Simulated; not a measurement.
## Molecular dynamics of AsBFH5OSi

Input file:

```yaml
crystal:
  periodic: [false, false, false]
  atoms:
    - { symbol: O, position_ang: [-2.482807, 0.628457, 0.470346] }
    - { symbol: Si, position_ang: [-0.961699, -0.609826, 0.278204] }
    - { symbol: B, position_ang: [0.701776, 0.470156, -0.074586] }
    - { symbol: F, position_ang: [0.594681, 1.747835, -0.514344] }
    - { symbol: As, position_ang: [2.607748, -0.313064, 0.12396] }
    - { symbol: H, position_ang: [-2.248389, 1.45043, -0.016262] }
    - { symbol: H, position_ang: [-0.893494, -1.267546, 1.636996] }
    - { symbol: H, position_ang: [-2.401484, -0.305301, -0.443661] }
    - { symbol: H, position_ang: [2.999445, -0.08344, -1.347734] }
    - { symbol: H, position_ang: [2.167223, -1.769, -0.110018] }
basis:
  gaussian: { orbitals: def2-SVP }
hamiltonian:
  xc: revpbe
md:
  timestep: 0.5
  n_steps: 200
  ensemble: nve
  temperature: 100.0
  initial_velocities: maxwell_boltzmann
  seed: 5485
```

Launched with:

```bash
$ dft run input.yaml --threads 2 --pin off --max-ram 3072MiB --backend cpu --events-out ev --progress --plain --runs-dir out
```

It starts at the highest image of a converged band. Of that band: Beside the main top the profile has a ripple of under 15 meV (maxima at images 1, 5), which may be a very shallow well or noise. Neighbouring images differ by up to 1.3 eV, so the band resolves the path poorly. A vibrational analysis at the climbing image gives one clearly imaginary mode, 1278i cm⁻¹: a first-order saddle point.

Output, in part (one step line in 3, the closing report, with atoms numbered from 0):

```
md step     0: t =     0.00 fs  T =   100.0 K  F+E_penalty+E_count = -74217.21514965 eV  E_kin = 0.103408 eV  conserved = -74217.11174165 eV  (31 SCF iters)
md step     3: t =     1.50 fs  T =    88.0 K  F+E_penalty+E_count = -74217.20264995 eV  E_kin = 0.091025 eV  conserved = -74217.11162541 eV  (33 SCF iters)
md step     6: t =     3.00 fs  T =    65.0 K  F+E_penalty+E_count = -74217.17863251 eV  E_kin = 0.067173 eV  conserved = -74217.11145992 eV  (34 SCF iters)
md step     9: t =     4.50 fs  T =    51.6 K  F+E_penalty+E_count = -74217.16474828 eV  E_kin = 0.053343 eV  conserved = -74217.11140505 eV  (34 SCF iters)
md step    12: t =     6.00 fs  T =    55.2 K  F+E_penalty+E_count = -74217.16854386 eV  E_kin = 0.057054 eV  conserved = -74217.11148964 eV  (34 SCF iters)
md step    15: t =     7.50 fs  T =    65.0 K  F+E_penalty+E_count = -74217.17887952 eV  E_kin = 0.067250 eV  conserved = -74217.11162934 eV  (34 SCF iters)
md step    18: t =     9.00 fs  T =    64.3 K  F+E_penalty+E_count = -74217.17811879 eV  E_kin = 0.066462 eV  conserved = -74217.11165678 eV  (32 SCF iters)
md step    21: t =    10.50 fs  T =    50.9 K  F+E_penalty+E_count = -74217.16414229 eV  E_kin = 0.052652 eV  conserved = -74217.11149061 eV  (34 SCF iters)
md step    24: t =    12.00 fs  T =    45.6 K  F+E_penalty+E_count = -74217.15853375 eV  E_kin = 0.047183 eV  conserved = -74217.11135098 eV  (34 SCF iters)
md step    27: t =    13.50 fs  T =    65.2 K  F+E_penalty+E_count = -74217.17882338 eV  E_kin = 0.067388 eV  conserved = -74217.11143582 eV  (34 SCF iters)
md step    30: t =    15.00 fs  T =   100.5 K  F+E_penalty+E_count = -74217.21545239 eV  E_kin = 0.103912 eV  conserved = -74217.11154029 eV  (33 SCF iters)
md step    33: t =    16.50 fs  T =   139.3 K  F+E_penalty+E_count = -74217.25553831 eV  E_kin = 0.144057 eV  conserved = -74217.11148126 eV  (33 SCF iters)
md step    36: t =    18.00 fs  T =   188.2 K  F+E_penalty+E_count = -74217.30607606 eV  E_kin = 0.194593 eV  conserved = -74217.11148310 eV  (31 SCF iters)
md step    39: t =    19.50 fs  T =   248.4 K  F+E_penalty+E_count = -74217.36885789 eV  E_kin = 0.256889 eV  conserved = -74217.11196880 eV  (31 SCF iters)
md step    42: t =    21.00 fs  T =   291.7 K  F+E_penalty+E_count = -74217.41327395 eV  E_kin = 0.301675 eV  conserved = -74217.11159866 eV  (31 SCF iters)
md step    45: t =    22.50 fs  T =   394.1 K  F+E_penalty+E_count = -74217.51869930 eV  E_kin = 0.407552 eV  conserved = -74217.11114754 eV  (31 SCF iters)
md step    48: t =    24.00 fs  T =   560.2 K  F+E_penalty+E_count = -74217.69288609 eV  E_kin = 0.579269 eV  conserved = -74217.11361732 eV  (31 SCF iters)
md step    51: t =    25.50 fs  T =   566.4 K  F+E_penalty+E_count = -74217.69809212 eV  E_kin = 0.585746 eV  conserved = -74217.11234576 eV  (32 SCF iters)
md step    54: t =    27.00 fs  T =   536.1 K  F+E_penalty+E_count = -74217.66540292 eV  E_kin = 0.554398 eV  conserved = -74217.11100467 eV  (31 SCF iters)
md step    57: t =    28.50 fs  T =   633.5 K  F+E_penalty+E_count = -74217.76707138 eV  E_kin = 0.655042 eV  conserved = -74217.11202926 eV  (31 SCF iters)
md step    60: t =    30.00 fs  T =   732.6 K  F+E_penalty+E_count = -74217.87125784 eV  E_kin = 0.757567 eV  conserved = -74217.11369090 eV  (31 SCF iters)
md step    63: t =    31.50 fs  T =   680.1 K  F+E_penalty+E_count = -74217.81410764 eV  E_kin = 0.703233 eV  conserved = -74217.11087475 eV  (30 SCF iters)
md step    66: t =    33.00 fs  T =   685.1 K  F+E_penalty+E_count = -74217.82117304 eV  E_kin = 0.708409 eV  conserved = -74217.11276384 eV  (30 SCF iters)
md step    69: t =    34.50 fs  T =   626.3 K  F+E_penalty+E_count = -74217.76006475 eV  E_kin = 0.647601 eV  conserved = -74217.11246407 eV  (31 SCF iters)
md step    72: t =    36.00 fs  T =   519.6 K  F+E_penalty+E_count = -74217.64817367 eV  E_kin = 0.537296 eV  conserved = -74217.11087742 eV  (31 SCF iters)
md step    75: t =    37.50 fs  T =   546.2 K  F+E_penalty+E_count = -74217.67653664 eV  E_kin = 0.564856 eV  conserved = -74217.11168014 eV  (31 SCF iters)
md step    78: t =    39.00 fs  T =   602.8 K  F+E_penalty+E_count = -74217.73711111 eV  E_kin = 0.623347 eV  conserved = -74217.11376452 eV  (30 SCF iters)
md step    81: t =    40.50 fs  T =   508.1 K  F+E_penalty+E_count = -74217.63614546 eV  E_kin = 0.525386 eV  conserved = -74217.11075987 eV  (30 SCF iters)
md step    84: t =    42.00 fs  T =   514.2 K  F+E_penalty+E_count = -74217.64436834 eV  E_kin = 0.531751 eV  conserved = -74217.11261725 eV  (31 SCF iters)
md step    87: t =    43.50 fs  T =   497.6 K  F+E_penalty+E_count = -74217.62712863 eV  E_kin = 0.514538 eV  conserved = -74217.11259067 eV  (31 SCF iters)
md step    90: t =    45.00 fs  T =   415.6 K  F+E_penalty+E_count = -74217.54073502 eV  E_kin = 0.429756 eV  conserved = -74217.11097877 eV  (30 SCF iters)
md step    93: t =    46.50 fs  T =   444.5 K  F+E_penalty+E_count = -74217.57145363 eV  E_kin = 0.459698 eV  conserved = -74217.11175608 eV  (30 SCF iters)
md step    96: t =    48.00 fs  T =   490.9 K  F+E_penalty+E_count = -74217.62114112 eV  E_kin = 0.507608 eV  conserved = -74217.11353307 eV  (30 SCF iters)
md step    99: t =    49.50 fs  T =   413.7 K  F+E_penalty+E_count = -74217.53840121 eV  E_kin = 0.427802 eV  conserved = -74217.11059943 eV  (30 SCF iters)
md step   102: t =    51.00 fs  T =   462.8 K  F+E_penalty+E_count = -74217.59114135 eV  E_kin = 0.478543 eV  conserved = -74217.11259841 eV  (30 SCF iters)
md step   105: t =    52.50 fs  T =   494.8 K  F+E_penalty+E_count = -74217.62433387 eV  E_kin = 0.511694 eV  conserved = -74217.11263977 eV  (30 SCF iters)
md step   108: t =    54.00 fs  T =   455.9 K  F+E_penalty+E_count = -74217.58262429 eV  E_kin = 0.471417 eV  conserved = -74217.11120756 eV  (30 SCF iters)
md step   111: t =    55.50 fs  T =   505.1 K  F+E_penalty+E_count = -74217.63409286 eV  E_kin = 0.522355 eV  conserved = -74217.11173819 eV  (30 SCF iters)
md step   114: t =    57.00 fs  T =   575.8 K  F+E_penalty+E_count = -74217.70881210 eV  E_kin = 0.595445 eV  conserved = -74217.11336675 eV  (30 SCF iters)
md step   117: t =    58.50 fs  T =   525.9 K  F+E_penalty+E_count = -74217.65478337 eV  E_kin = 0.543784 eV  conserved = -74217.11099892 eV  (30 SCF iters)
md step   120: t =    60.00 fs  T =   550.3 K  F+E_penalty+E_count = -74217.68144186 eV  E_kin = 0.569042 eV  conserved = -74217.11240016 eV  (30 SCF iters)
md step   123: t =    61.50 fs  T =   554.2 K  F+E_penalty+E_count = -74217.68583961 eV  E_kin = 0.573066 eV  conserved = -74217.11277376 eV  (30 SCF iters)
md step   126: t =    63.00 fs  T =   474.6 K  F+E_penalty+E_count = -74217.60228224 eV  E_kin = 0.490801 eV  conserved = -74217.11148141 eV  (31 SCF iters)
md step   129: t =    64.50 fs  T =   460.3 K  F+E_penalty+E_count = -74217.58755688 eV  E_kin = 0.476014 eV  conserved = -74217.11154274 eV  (30 SCF iters)
md step   132: t =    66.00 fs  T =   496.2 K  F+E_penalty+E_count = -74217.62615528 eV  E_kin = 0.513074 eV  conserved = -74217.11308174 eV  (30 SCF iters)
md step   135: t =    67.50 fs  T =   434.2 K  F+E_penalty+E_count = -74217.56050659 eV  E_kin = 0.448967 eV  conserved = -74217.11153970 eV  (30 SCF iters)
md step   138: t =    69.00 fs  T =   409.0 K  F+E_penalty+E_count = -74217.53482079 eV  E_kin = 0.422986 eV  conserved = -74217.11183495 eV  (31 SCF iters)
md step   141: t =    70.50 fs  T =   408.8 K  F+E_penalty+E_count = -74217.53549349 eV  E_kin = 0.422717 eV  conserved = -74217.11277681 eV  (29 SCF iters)
md step   144: t =    72.00 fs  T =   329.8 K  F+E_penalty+E_count = -74217.45273797 eV  E_kin = 0.341066 eV  conserved = -74217.11167207 eV  (32 SCF iters)
md step   147: t =    73.50 fs  T =   289.6 K  F+E_penalty+E_count = -74217.41082989 eV  E_kin = 0.299496 eV  conserved = -74217.11133342 eV  (31 SCF iters)
md step   150: t =    75.00 fs  T =   319.1 K  F+E_penalty+E_count = -74217.44269807 eV  E_kin = 0.329982 eV  conserved = -74217.11271593 eV  (30 SCF iters)
md step   153: t =    76.50 fs  T =   280.8 K  F+E_penalty+E_count = -74217.40239342 eV  E_kin = 0.290366 eV  conserved = -74217.11202746 eV  (31 SCF iters)
md step   156: t =    78.00 fs  T =   255.1 K  F+E_penalty+E_count = -74217.37513684 eV  E_kin = 0.263746 eV  conserved = -74217.11139054 eV  (31 SCF iters)
md step   159: t =    79.50 fs  T =   298.5 K  F+E_penalty+E_count = -74217.42151875 eV  E_kin = 0.308724 eV  conserved = -74217.11279447 eV  (31 SCF iters)
md step   162: t =    81.00 fs  T =   266.6 K  F+E_penalty+E_count = -74217.38770593 eV  E_kin = 0.275722 eV  conserved = -74217.11198439 eV  (31 SCF iters)
md step   165: t =    82.50 fs  T =   231.8 K  F+E_penalty+E_count = -74217.35096613 eV  E_kin = 0.239736 eV  conserved = -74217.11122990 eV  (31 SCF iters)
md step   168: t =    84.00 fs  T =   270.2 K  F+E_penalty+E_count = -74217.39171934 eV  E_kin = 0.279371 eV  conserved = -74217.11234800 eV  (31 SCF iters)
md step   171: t =    85.50 fs  T =   267.6 K  F+E_penalty+E_count = -74217.38929458 eV  E_kin = 0.276736 eV  conserved = -74217.11255868 eV  (31 SCF iters)
md step   174: t =    87.00 fs  T =   230.4 K  F+E_penalty+E_count = -74217.34954419 eV  E_kin = 0.238282 eV  conserved = -74217.11126189 eV  (31 SCF iters)
md step   177: t =    88.50 fs  T =   270.5 K  F+E_penalty+E_count = -74217.39242758 eV  E_kin = 0.279727 eV  conserved = -74217.11270022 eV  (32 SCF iters)
md step   180: t =    90.00 fs  T =   250.1 K  F+E_penalty+E_count = -74217.37096292 eV  E_kin = 0.258610 eV  conserved = -74217.11235261 eV  (31 SCF iters)
md step   183: t =    91.50 fs  T =   193.3 K  F+E_penalty+E_count = -74217.31094604 eV  E_kin = 0.199861 eV  conserved = -74217.11108468 eV  (31 SCF iters)
md step   186: t =    93.00 fs  T =   230.4 K  F+E_penalty+E_count = -74217.35015040 eV  E_kin = 0.238282 eV  conserved = -74217.11186862 eV  (31 SCF iters)
md step   189: t =    94.50 fs  T =   276.5 K  F+E_penalty+E_count = -74217.39874672 eV  E_kin = 0.285878 eV  conserved = -74217.11286917 eV  (31 SCF iters)
md step   192: t =    96.00 fs  T =   251.3 K  F+E_penalty+E_count = -74217.37116680 eV  E_kin = 0.259828 eV  conserved = -74217.11133903 eV  (31 SCF iters)
md step   195: t =    97.50 fs  T =   283.3 K  F+E_penalty+E_count = -74217.40541517 eV  E_kin = 0.292953 eV  conserved = -74217.11246214 eV  (30 SCF iters)
md step   198: t =    99.00 fs  T =   280.3 K  F+E_penalty+E_count = -74217.40242140 eV  E_kin = 0.289828 eV  conserved = -74217.11259318 eV  (31 SCF iters)
md step   200: t =   100.00 fs  T =   239.5 K  F+E_penalty+E_count = -74217.35926107 eV  E_kin = 0.247703 eV  conserved = -74217.11155773 eV  (31 SCF iters)
Total energy: -74217.35930484 eV, -2727.4376481198 hartree
Atom 0 at    -2.532283     1.115720     0.427460 Å, force    -0.887153    -1.834697     0.607927 eV/Å
Atom 1 at    -0.582313    -0.981991     0.179576 Å, force    -0.349124     0.159556     0.120106 eV/Å
Atom 2 at     0.628292     0.501539    -0.231029 Å, force    -0.319656    -0.908679     0.025432 eV/Å
Atom 3 at     0.531373     1.777556    -0.502816 Å, force     0.042827     1.231013    -0.460633 eV/Å
Atom 4 at     2.507071    -0.295734     0.143379 Å, force     0.751138    -0.709093     0.998197 eV/Å
Atom 5 at    -2.145351     1.212672     1.340184 Å, force    -0.510370    -0.227334    -0.682038 eV/Å
Atom 6 at    -0.360154    -0.392990     1.619365 Å, force     0.156659    -0.177837    -0.051918 eV/Å
Atom 7 at    -3.196670     0.328485     0.510960 Å, force     1.397626     1.787828     0.073506 eV/Å
Atom 8 at     2.996371    -1.010048    -1.121344 Å, force    -0.315541     0.029318    -0.264976 eV/Å
Atom 9 at     2.008154    -1.662334     0.815903 Å, force     0.033594     0.649924    -0.365602 eV/Å
Dipole moment:    -0.275196     0.012817     0.187982 e Å
```

All steps were run. The conserved energy stayed within 0.21 meV per atom of its start (net change 0.018 meV per atom), so the integration is sound. The kinetic energy rose, since the run started high on the potential surface and went downhill. It ends in pieces (AsBFH3Si + H2O), so much of that is their flight and rotation, not heat. A run of 0.1 ps of so small a system gives no equilibrium averages. The orbitals stay closed-shell, which can raise the energy where a bond breaks towards radicals; this wasn't checked here.

Between its relaxed ends the band would form O1–H8 and break Si2–H8. These pairs go: O1–H8 1.31 → 1.03 Å, Si2–H8 1.64 → 2.94 Å. In the last frame they stand as after the step (other bonds may differ from the relaxed reactants and products). Also parted: O1–Si2 1.97 → 2.87 Å. It ends as AsBFH3Si + H2O. Pairs count as bonded within 1.25 times the sum of covalent radii (0.12 Å more for H–H).

Last frame:

```xyz
10
Properties=species:S:1:pos:R:3
O -2.532 1.116 0.427
Si -0.582 -0.982 0.180
B 0.628 0.501 -0.231
F 0.531 1.778 -0.503
As 2.507 -0.296 0.143
H -2.145 1.213 1.340
H -0.360 -0.393 1.619
H -3.197 0.329 0.511
H 2.996 -1.010 -1.121
H 2.008 -1.662 0.816
```

Run time: 2.6 min on 2 threads of AMD EPYC 9R45 96-Core Processor (Zen 5), with other jobs on the host, peak memory 0.18 GiB.
